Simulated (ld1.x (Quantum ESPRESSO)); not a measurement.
# PBEsol TM semilocal dataset for Lu, scalar-relativistic all-electron reference.

Lu (Z = 71), norm-conserving Troullier–Martins (semilocal form), made with ld1.x (Quantum ESPRESSO) 7.5 (PBEsol, scalar-relativistic). Core [Kr] 4d10, reference 4f14 5s2 5p6 5d1 6s1 6p1. Waves: 5s (bound): rc 2.00 bohr; 5d (bound): rc 1.85 bohr; 4f (bound): rc 1.25 bohr; 5p (bound): rc 1.35 bohr. Local part: the p channel. Core correction: none.

Occupied shells without a wave of their own: 6p, 6s. They enter only through the test configuration that unscreens the potential.

Problem. Does the generator finish with these settings?

Solution. Yes, a potential is produced.

Problem. Estimate the cutoffs (Ry, on a coarse ladder) from which the occupation-weighted sum of valence levels, in a spherical-Bessel basis at the reference potential, stays within 10 and 1 mRy of its value at 400 Ry.

Solution. 300 Ry and over 300 Ry.

Problem. Which valence shell sets the plane-wave cutoff?

Solution. 4f: its level needs 300 Ry to come within 1 mRy, against 90 Ry for 5p.

Problem. Tests: 4f14 5s2 5p6 5d1 6s2 6p0; 4f14 5s2 5p6 5d1 6s1 6p0; 4f14 5s2 5p6 5d1 6s0 6p0; 4f14 5s2 5p6 5d1 6s0 6p1; 4f13 5s2 5p6 5d2 6s2 6p0; 4f13 5s2 5p6 5d0 6s0 6p0; 4f14 5s2 5p6 5d1.5 6s1.5 6p0. Which has the largest error in its energy relative to the reference configuration, and how large is it?

Solution. 4f13 5s2 5p6 5d0 6s0 6p0, with -5465 meV (all-electron minus pseudo) on +83.84 eV.

The run behind this needed 5 s (wall time) on one thread (processor not recorded).
